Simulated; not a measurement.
Consider the substitution at a C–O bond: `O[B-]1(Cl)OC=CC=[O+]1` + `[CH3][Al]([CH3])[OH]` → `[CH3][Al-]1([CH3])[O]C=CC=[O+]1` + `OB(O)Cl`.

Program: an electronic-structure code. Geometries: PBE0-D4/def2-TZVP. ΔE: electronic, gas phase. CCSD(T)/CBS is the MP2 limit (def2-TZVPP, def2-QZVPP) plus CCSD(T) − MP2 in def2-TZVPP, frozen cores. Functionals use def2-TZVPP. B3LYP here is the variant with VWN-RPA as its local correlation; programs differ in this. One conformer a species, not always the lowest.

(1) Is it downhill or uphill in electronic energy at CCSD(T)/CBS, and by how much? (Estimate.)

(2) What do these levels give: BHLYP-D4, CAM-B3LYP-D4, ωB97M-V, B3LYP, LC-ωPBE, MP2/def2-QZVPP? (An estimate is asked.)

Largest T1 diagnostic among the species: 0.017.

Results:

(1) The program gave: Downhill: ΔE = -28.2 kcal/mol.

(2) The calculation gave: BHLYP-D4 -31.6, CAM-B3LYP-D4 -29.6, ωB97M-V -28.4, B3LYP -30.1, LC-ωPBE -28.2, MP2/def2-QZVPP -27.6 kcal/mol.

Leaving LDA and LC-ωPBE aside and taking each functional with its dispersion term where it has one, the values, not all of them listed here, spread over 4.1 kcal/mol, from BHLYP-D4 to PBE-D4. LDA lies +3.4 kcal/mol from PBE without D4. From BLYP to BHLYP (50 % exact exchange), in def2-TZVPP and without D4, ΔE moves by −1.8 kcal/mol.

Wall times of runs on species here (6 to 17 atoms): PBE-D4/def2-TZVPP single point (4 runs), 2.1 to 8.5 s each on 2 to 8 threads, plus one NVIDIA H100 GPU for one of the runs; PBE0-D4/def2-TZVP vibrational analysis (3 runs), 2.8 to 4.7 min each on 2 to 8 threads. They ran on AMD EPYC 7B13 or AMD EPYC 7R13 (where recorded). Some hosts and some GPUs were shared, so the times are rough. The program was a development build.
